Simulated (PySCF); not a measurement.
Broadened absorption spectrum of C8H12

Species: C₈H₁₂.
InChI=1S/C8H12/c1-6-4-7-2-3-8(6)5-7/h4,7-8H,2-3,5H2,1H3/t7-,8-/m0/s1

Theory: TDDFT PBE0/def2-SVPD, vertical, gas phase, core orbitals frozen in the response (PySCF). Isolated species at its GFN2-xTB geometry, gas phase.

Computed states:

| state | E (eV) | f |
| --- | --- | --- |
| S1 | 6.18 | 0.0098 |
| S2 | 6.49 | 0.148 |
| S3 | 6.79 | 0.011 |
| S4 | 7.12 | 0.0070 |
| S5 | 7.31 | 0.0074 |
| S6 | 7.56 | 0.011 |

Broadening: Gaussians 0.25 eV wide at half height, area fixed by f = 4.319×10⁻⁹ ∫ε dν̃. The cross-section is σ = 3.8235×10⁻²¹ ε cm², given in Mb (10⁻¹⁸ cm²). The width is an assumption, not a result. The curve ends short of the highest state used, and states not computed would add to its high-energy end.

Task: What does the envelope look like, and where are its maxima?

Result: 
λ (nm), σ (Mb) and a bar:
```
    178.2       2.33 #
    179.8       3.24 ##
    181.3       4.56 ##
    182.8       5.99 ###
    184.3       8.91 ####
    185.9      17.21 #########
    187.4      31.69 ################
    188.9      48.88 ########################
    190.5      60.53 ##############################
    192.0      58.41 #############################
    193.5      45.38 ######################
    195.1      28.05 ##############
    196.6      15.61 ########
    198.1       8.76 ####
    199.6       5.83 ###
    201.2       4.46 ##
    202.7       3.41 ##
    204.2       2.32 #
    205.8       1.30 #
    207.3       0.64 
    208.8       0.27 
    210.4       0.09 
    211.9       0.03 
    213.4       0.01
```

Maxima: 191 nm (6.49 eV), ε about 16000, made up of S2 (100%) (ε in L mol⁻¹ cm⁻¹; maxima over ε = 5, shares over 10%).

Task: What would ε be at 6.49 eV, the highest of these maxima, with half the width (0.125 eV)?

Result: About 32000 L mol⁻¹ cm⁻¹ against 16000, a factor of about 2.00; a lone state at its own centre would give exactly 2.

Task: Coming from long wavelengths, where does ε first pass 100 L mol⁻¹ cm⁻¹?

Result: At about 208 nm (5.95 eV), 0.23 eV below S1.

Task: On this curve, what absorbance would a 10⁻⁴ mol/L sample give at 193 nm over a 1 cm path?

Result: 193 nm is 6.424 eV, where ε is about 13000 L mol⁻¹ cm⁻¹, so A = ε c l ≈ 1.3 (Beer–Lambert, with the gas-phase spectrum and the assumed width).

Run time: the TDDFT PBE0/def2-SVPD run behind this (20 atoms in its input) needed 59 s of wall time on one thread of Arm Neoverse V1, with a peak memory of 1 GiB. The host was shared with other jobs, which can slow a run.
